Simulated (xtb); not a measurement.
Here is a job for xtb: the adduct of BF3 and dimethyl ether, set as a triplet at a fixed geometry. This is an excited state; the ground state is a closed-shell singlet.
```
$ xtb mol.xyz --gfn 2 --uhf 2 --alpb water --json

# file mol.xyz
13

B     -0.84490000    -0.56930000     1.19510000
F     -0.12640000     0.22900000     2.01150000
F     -0.59430000    -1.87640000     1.32960000
F     -2.13210000    -0.22540000     1.07980000
C      1.11390000    -0.68050000    -0.54940000
O     -0.21590000    -0.20410000    -0.36920000
C     -0.34680000     1.18180000    -0.66980000
H      1.80810000    -0.16810000     0.12210000
H      1.10740000    -1.74470000    -0.32300000
H      1.40880000    -0.52090000    -1.58830000
H     -0.10490000     1.34040000    -1.72240000
H      0.31000000     1.78400000    -0.03640000
H     -1.38290000     1.45430000    -0.47960000
```

Task: What does this run give for the total energy, partial charges in atom order, dipole moment?

Result: 
| Item | Value |
|---|---|
| total energy | -26.6276 Eh |
| partial charges in atom order | B1 0.58, F2 -0.40, F3 -0.40, F4 -0.41, C5 -0.08, O6 -0.15, C7 -0.07, H8 0.18, H9 0.10, H10 0.18, H11 0.18, H12 0.18, H13 0.10 |
| dipole moment | 10.12 D |
